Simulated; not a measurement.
Reactions of CH4N2OSi, SMILES `N=C1O[SiH]1N`.

Computed with an electronic-structure code on PBE0-D4/def2-TZVP structures; ΔE is electronic, products minus reactants. CCSD(T)/CBS adds triple-zeta CCSD(T) − MP2 to the extrapolated MP2 energy (def2 sets, frozen cores). This one scheme is used for every species, atoms too. Functionals use def2-TZVPP. Open shells (•) are unrestricted, without spin–orbit coupling. Spin–orbit coupling would lower the free atoms: a little for C, O, Si. Bonds to Ge, Mg are less sure, by a few kJ/mol each and by 10 to 20 or more in all where they break to atoms, as the def2 sets lack core-valence functions. Scalar relativity is left out up to krypton. Each species was taken in one conformer, which may not be the lowest.

| reaction | ωB97X-V (eV) | ωB97M-V (eV) | r2SCAN-D4 (eV) | CCSD(T)/CBS(def2) (eV) |
| --- | --- | --- | --- | --- |
| `N=C1O[SiH]1N` + `[CH3][MgH]` → `N=C1O[SiH2]1` + `[CH3][Mg][NH2]` | 0.32 | 0.33 | 0.27 | 0.22 |
| `N=C1O[SiH]1N` + H₂O → `N=C1O[SiH]1O` + NH₃ | -0.37 | -0.36 | -0.38 | -0.34 |
| `N=C1O[SiH]1N` + CH₃OH → `CO[SiH]1OC1=N` + NH₃ | -0.41 | -0.41 | -0.42 | -0.42 |
| `N=C1O[SiH]1N` → C• + 4 H• + 2 N• + O• + Si• | 36.04 | 36.03 | 35.83 | 35.75 |
| `N=C1O[SiH]1N` + H₂ → `N=C1O[SiH2]1` + NH₃ | 0.66 | 0.68 | 0.68 | 0.67 |
| `N=C1O[SiH]1N` + `COB[SiH2][SiH3]` → `CO[SiH]1OC1=N` + `NB[SiH2][SiH3]` | -0.39 | -0.40 | -0.40 | -0.39 |
| `N=C1O[SiH]1N` + `O[CH2][GeH3]` → `N=C1O[SiH]1O` + `N[CH2][GeH3]` | -0.52 | -0.53 | -0.54 | -0.56 |
| `N=C1O[SiH]1N` → `N#CN[SiH2]O` | -1.07 | -1.08 | -0.93 | -1.17 |

Largest T1 diagnostic: 0.017, for `N=C1O[SiH2]1`.

Wall-clock times of runs on species here (2 to 14 atoms): PBE0-D4/def2-TZVPP single point (15 runs), 0.05 to 4.1 s each; B97M-V/def2-TZVPP single point (12 runs), 0.15 to 12 s each; PBE0-D4/def2-TZVP relaxation (15 runs), 0.15 to 72 s each; PBE0-D4/def2-TZVP vibrational analysis (12 runs), 0.15 s to 2.9 min each. They ran on 2 to 4 threads of various AMD EPYC, Arm Neoverse and Intel Xeon processors (where recorded). Some hosts were shared with other jobs. The program was a development build.
